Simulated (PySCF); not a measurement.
## Electronic absorption of Cu(py)(N(SiH3)2)

Compound: Cu(py)(N(SiH3)2), C₅H₁₁CuN₂Si₂ (singlet state).
SMILES: `[SiH3][N]([SiH3])[Cu]<-[n]1ccccc1`

Method: TDDFT CAM-B3LYP/def2-SVPD, vertical, gas phase, core orbitals frozen in the response (PySCF 2.14.0, density-fitted response routines). Isolated species at its PBE0-D3(BJ)/def2-SVP geometry, gas phase.

Question: List the vertical singlet excitations with oscillator strengths and describe the spectrum.

Answer: 

```csv
state,λ (nm),E (eV),f,|μ| (D),"main configurations (H = HOMO, L = LUMO)"
S1,335.6,3.69,0.0008,0.24,H→L (91%)
S2,330.4,3.75,0.0021,0.38,H-1→L (90%)
S3,274.5,4.52,0.0002,0.10,H→L+1 (95%)
S4,267.7,4.63,0.0000,0.03,H-1→L+1 (92%)
S5,263.5,4.70,0.0073,0.64,"H→L+2 (52%), H→L+4 (31%)"
S6,261.5,4.74,0.104,2.40,H-2→L (83%)
S7,254.4,4.87,0.0001,0.09,H-3→L (88%)
S8,253.9,4.88,0.0009,0.22,H-4→L (95%)
S9,233.7,5.31,0.0067,0.58,"H-2→L+1 (54%), H-9→L (38%)"
S10,230.3,5.38,0.0040,0.44,"H→L+3 (41%), H-1→L+2 (25%), H-1→L+4 (10%)"
S11,223.4,5.55,0.010,0.70,"H-6→L (53%), H-5→L (12%)"
S12,221.8,5.59,0.083,1.98,"H→L+3 (26%), H-1→L+2 (26%), H-6→L (11%)"
S13,221.3,5.60,0.0086,0.64,H→L+5 (80%)
S14,218.0,5.69,0.0009,0.21,"H-2→L+2 (46%), H-2→L+4 (25%)"
S15,215.1,5.76,0.0008,0.19,"H-5→L (42%), H-6→L (10%)"
```

Triplets (Tamm–Dancoff): T1 3.66 eV, H-1→L (81%); T2 3.67 eV, H→L (83%); T3 4.02 eV, H-2→L (54%), H-9→L+1 (20%), H-11→L (16%); T4 4.41 eV, H-9→L (88%).

The lowest singlet lies at 3.69 eV (336 nm, ultraviolet) and is very weak; its leading configuration is HOMO→LUMO (91%). The strongest level in the table is S6 at 4.74 eV (261 nm, f = 0.104). S7/S8 lie within about 0.01 eV of each other. For S1 the Löwdin share of copper is 16% in HOMO and at most 13% in LUMO; for S6 the Löwdin share of copper is 78% in HOMO-2 and at most 13% in LUMO (metal-to-ligand charge transfer by this measure). Orbital energies (eV): HOMO-3 -9.14, HOMO-2 -8.85, HOMO-1 -7.72, HOMO -7.07, LUMO -1.25, LUMO+1 -0.62, LUMO+2 0.42. The listed states span 2.07 eV, and the widest gap between neighbours is 0.76 eV (S2 to S3). Weighted by f, the mean energy of these states is 5.14 eV. No computed singlet lies in the visible range (380 to 750 nm); the lowest, at 336 nm, stands 0.43 eV above its violet end (3.26 eV). The window holds the lowest 15 singlets.

Hardware: an Intel Xeon 6975P-C with 2 threads (shared host). Cost: 94 s wall, 3.4 min CPU (with the writing of density and orbital grids), 2.5 GiB resident at most.
